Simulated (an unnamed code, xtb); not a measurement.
## Ligand exchange: IBr + CH2F2O → HOI + CHBrF2

Species: IBr (iodine monobromide), singlet; CH2F2O `OC(F)F`, singlet; HOI (hypoiodous acid) `OI`, singlet; CHBrF2 (bromodifluoromethane) `FC(F)Br`, singlet. The partners trade Br for OH: I–Br and C–OH bonds give way to I–OH and C–Br.

Shapes, held fixed at every level: PBE0-D4/def2-TZVP. Flexible molecules stand in one conformer, not always the lowest. Programs: unnamed code, xtb 6.7.1. The zero-point and thermal change to 298 K, harmonic and unscaled (PBE0-D4/def2-TZVP), is -6.1 kJ/mol.

```csv
level,kind,ΔH(298 K) (kJ/mol),less CCSD(T)/def2-TZVPP,core time (sum over the molecules)
GFN0-xTB,semi-empirical,+152.3,+9.4,–
PBE-D4/def2-TZVPP,GGA,+135.1,-7.8,12 s
r2SCAN-D4/def2-TZVPP,meta-GGA,+142.8,-0.1,23 s
BHLYP-D4/def2-TZVPP,global hybrid,+162.5,+19.6,12 s
r2SCAN0-D4/def2-TZVPP,global hybrid,+157.0,+14.1,23 s
MP2/def2-SVP,perturbation theory,+177.9,+35.0,–
MP2/def2-TZVPP,perturbation theory,+142.8,-0.1,–
CCSD(T)/def2-TZVPP,coupled cluster or CI,+142.9,0.0,98 s
```

The highest level, CCSD(T)/def2-TZVPP, gives ΔH(298 K) = +142.9 kJ/mol; the levels span +135.1 to +177.9. The column of differences is taken from that level and isn't an error. No measured value is set beside it here. For atoms past krypton def2 sets carry core potentials with scalar relativity. Relativity is left out for Br. Outer-core shells of Br, I are correlated, in sets that cover them unevenly. Core time is wall time times threads, on shared x86 and Arm servers, and rough.

Timing: 49 timed runs behind this, on 1 to 4 threads of various AMD EPYC, Arm Neoverse and Intel Xeon processors (where recorded). For example: PBE0-D4/def2-TZVP vibrational analysis in the unnamed code (4 runs, 2 to 6 atoms), 5 to 39 s each on 2 to 4 threads. Each time covers all that its run computed. Some hosts were shared, so the times are rough. The unnamed code was a development build.
